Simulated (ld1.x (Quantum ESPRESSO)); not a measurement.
**Scattering properties, PAW potential for At (Z = 85)**

| Quantity | Value |
| --- | --- |
| Element | At |
| Generator | ld1.x (Quantum ESPRESSO) 7.5 |
| Type | PAW |
| Functional | LDA (PZ) |
| Relativity | scalar-relativistic |
| Frozen core | [Xe] 4f14 |
| Valence charge | 17 |
| Reference configuration | 5d10 6s2 6p5 |
| Partial waves | 6s (bound): rcut 1.45, rcutus 1.65 bohr; 6s channel at -0.45 Ry: rcut 1.45, rcutus 1.65 bohr; 6p (bound): rcut 1.65, rcutus 1.95 bohr; 6p channel at 2.1 Ry: rcut 1.65, rcutus 1.95 bohr; 5d (bound): rcut 1.45, rcutus 1.75 bohr; 5d channel at -0.25 Ry: rcut 1.45, rcutus 1.75 bohr |
| Local potential | all-electron potential smoothed inside 1.25 bohr (lloc = -1) |
| Core correction | Bessel-smoothed model core inside 1.05 bohr |
| Augmentation charge | BG, radius 1.50 bohr |

The phase is arctan(r·u′/u) with u = r·R(r), unwrapped; energies in Ry, scanned from -5 to 5 Ry. A pole is an energy at which the radial function vanishes at the test radius. The pseudo phase is shifted by a multiple of π to meet the all-electron one at the reference energy, and phase errors are pseudo minus all-electron; the curves can meet again beyond the range given. Levels narrower than the energy grid can be missing from the lists of poles.

For each channel, where are the poles, and over which energies does the pseudopotential scatter like the atom?

```tsv
channel	radius (bohr)	reference energy (Ry)	poles, all-electron	poles, pseudo	unbroken range about the reference energy with phases within 0.05 rad	phase error 1 Ry above the reference energy (rad)
s	2.15	-1.45	0.97	0.97	below 4.4	-0.000
p	2.15	-0.50	3.58	3.57	the whole range	+0.000
d	2.15	-2.92	-2.66	-4.82, -2.66, 4.76	-4.3 to 1.3	-0.003
```

Note: ghost states, extra bound levels that the all-electron valence spectrum of the same l lacks: s at -271.8 eV, p at -89.2 eV (d not tested). A true bound ghost makes a file unfit for plane-wave use. Its overlap operator is not positive definite in a basis up to 400 Ry (lowest eigenvalue d -1.33), so the file is unfit for use: the generalised eigenproblem breaks down once the basis is large enough, and its test numbers describe a broken file.

Phases in the s channel:

```
E (Ry)  all-electron  pseudo
 -5.00         1.277   1.277
 -4.48         1.240   1.240
 -3.96         1.187   1.187
 -3.44         1.102   1.102
 -2.92         0.948   0.947
 -2.40         0.600   0.599
 -1.88        -0.207  -0.207
 -1.36        -0.954  -0.954
 -0.84        -1.266  -1.266
 -0.32        -1.410  -1.410
  0.20        -1.494  -1.494
  0.72        -1.549  -1.550
  1.24        -1.591  -1.592
  1.76        -1.626  -1.627
  2.28        -1.657  -1.659
  2.80        -1.688  -1.692
  3.32        -1.719  -1.727
  3.84        -1.755  -1.772
  4.36        -1.797  -1.841
  4.88        -1.853  -1.997
```

Cost: the run behind this needed 2.3 s of wall time on one thread (processor not recorded).
